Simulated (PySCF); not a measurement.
Isomers of C7H14O3.

All values: PBE0/pcSseg-1 (PySCF) at GFN2-xTB geometries, gas phase, one conformer each.

Question: Rank by HOMO–LUMO gap, lowest first.
A. `[CH3:1][O:2][C:3](=[O:4])[O:5][CH2:6][C:7]([CH3:8])([CH3:9])[CH3:10]` with C1–O2–C3–O4 1°, O2–C3–O5–C6 178°, C3–O5–C6–C7 -106°
B. `[CH3:1][O:2][C@H:3]([CH3:4])[C:5](=[O:6])[O:7][CH:8]([CH3:9])[CH3:10]` with C1–O2–C3–C4 -171°, O2–C3–C5–O6 8°, C3–C5–O7–C8 -177°, C5–O7–C8–C9 81°
C. `[CH3:1][C@@H:2]([OH:3])[C:4](=[O:5])[O:6][C:7]([CH3:8])([CH3:9])[CH3:10]` with C1–C2–O3–H 102°, C1–C2–C4–O5 -108°, C2–C4–O6–C7 -178°

Answer: B (7.60 eV), C (7.87 eV), A (9.58 eV).

Question: Rank by HOMO energy, highest first.
A. `[CH3:1][O:2][C:3](=[O:4])[O:5][CH2:6][C:7]([CH3:8])([CH3:9])[CH3:10]` with C1–O2–C3–O4 1°, O2–C3–O5–C6 178°, C3–O5–C6–C7 -106°
B. `[CH3:1][O:2][C@H:3]([CH3:4])[C:5](=[O:6])[O:7][CH:8]([CH3:9])[CH3:10]` with C1–O2–C3–C4 -171°, O2–C3–C5–O6 8°, C3–C5–O7–C8 -177°, C5–O7–C8–C9 81°
C. `[CH3:1][CH:2]([CH3:3])[CH2:4][O:5][C:6](=[O:7])[C@@H:8]([CH3:9])[OH:10]` with C1–C2–C4–O5 -174°, C2–C4–O5–C6 167°, C4–O5–C6–O7 0°, O5–C6–C8–C9 71°, C6–C8–O10–H -20° (isobutyl lactate)

Answer: B (-7.31 eV), C (-7.82 eV), A (-8.35 eV).

All values together:

| SMILES | μ (D) | HOMO (eV) | LUMO (eV) | lowest IAO charge (e) | highest IAO charge (e) | lowest Hirshfeld charge (e) | highest Hirshfeld charge (e) |
| --- | --- | --- | --- | --- | --- | --- | --- |
| CC(C)COC(=O)[C@@H](C)O | 3.31 | -7.82 | 0.11 | -0.552 (O) | +0.507 (C) | -0.247 (O) | +0.214 (C) |
| COC(=O)OCC(C)(C)C | 0.44 | -8.35 | 1.24 | -0.513 (O) | +0.663 (C) | -0.270 (O) | +0.267 (C) |
| C[C@@H](O)C(=O)OC(C)(C)C | 3.40 | -7.73 | 0.14 | -0.555 (O) | +0.506 (C) | -0.237 (O) | +0.220 (C) |
| CCOC(=O)[C@@H](C)OCC | 1.11 | -7.25 | 0.28 | -0.479 (O) | +0.497 (C) | -0.260 (O) | +0.208 (C) |
| CO[C@H](C)C(=O)OC(C)C | 2.58 | -7.31 | 0.29 | -0.461 (O) | +0.498 (C) | -0.242 (O) | +0.209 (C) |
| CC[C@@H](C)OC(=O)[C@H](C)O | 3.28 | -7.81 | 0.14 | -0.552 (O) | +0.506 (C) | -0.244 (O) | +0.215 (C) |
| CCCCOC(=O)[C@H](C)O | 3.03 | -7.82 | 0.12 | -0.551 (O) | +0.505 (C) | -0.244 (O) | +0.215 (C) |

Conformers: `[CH3:1][CH:2]([CH3:3])[CH2:4][O:5][C:6](=[O:7])[C@@H:8]([CH3:9])[OH:10]` with C1–C2–C4–O5 -174°, C2–C4–O5–C6 167°, C4–O5–C6–O7 0°, O5–C6–C8–C9 71°, C6–C8–O10–H -20°; `[CH3:1][O:2][C:3](=[O:4])[O:5][CH2:6][C:7]([CH3:8])([CH3:9])[CH3:10]` with C1–O2–C3–O4 1°, O2–C3–O5–C6 178°, C3–O5–C6–C7 -106°; `[CH3:1][C@@H:2]([OH:3])[C:4](=[O:5])[O:6][C:7]([CH3:8])([CH3:9])[CH3:10]` with C1–C2–O3–H 102°, C1–C2–C4–O5 -108°, C2–C4–O6–C7 -178°; `[CH3:1][CH2:2][O:3][C:4](=[O:5])[C@@H:6]([CH3:7])[O:8][CH2:9][CH3:10]` with C1–C2–O3–C4 -84°, C2–O3–C4–O5 -1°, O3–C4–C6–C7 -80°, C4–C6–O8–C9 80°, C6–O8–C9–C10 -71°; `[CH3:1][O:2][C@H:3]([CH3:4])[C:5](=[O:6])[O:7][CH:8]([CH3:9])[CH3:10]` with C1–O2–C3–C4 -171°, O2–C3–C5–O6 8°, C3–C5–O7–C8 -177°, C5–O7–C8–C9 81°; `[CH3:1][CH2:2][C@@H:3]([CH3:4])[O:5][C:6](=[O:7])[C@H:8]([CH3:9])[OH:10]` with C1–C2–C3–C4 173°, C2–C3–O5–C6 155°, C3–O5–C6–O7 -1°, O5–C6–C8–C9 -71°, C6–C8–O10–H 20°; `[CH3:1][CH2:2][CH2:3][CH2:4][O:5][C:6](=[O:7])[C@H:8]([CH3:9])[OH:10]` with C1–C2–C3–C4 180°, C2–C3–C4–O5 177°, C3–C4–O5–C6 83°, C4–O5–C6–O7 0°, O5–C6–C8–C9 -73°.

Cost: 7 timed runs behind this (PBE0/pcSseg-1 NMR shielding; inputs of 24 atoms) needed 49 s to 2.7 min of wall time each (median 70 s), on one thread of various Arm Neoverse and Intel Xeon processors (where recorded). Some hosts were shared with other jobs, which can slow a run.
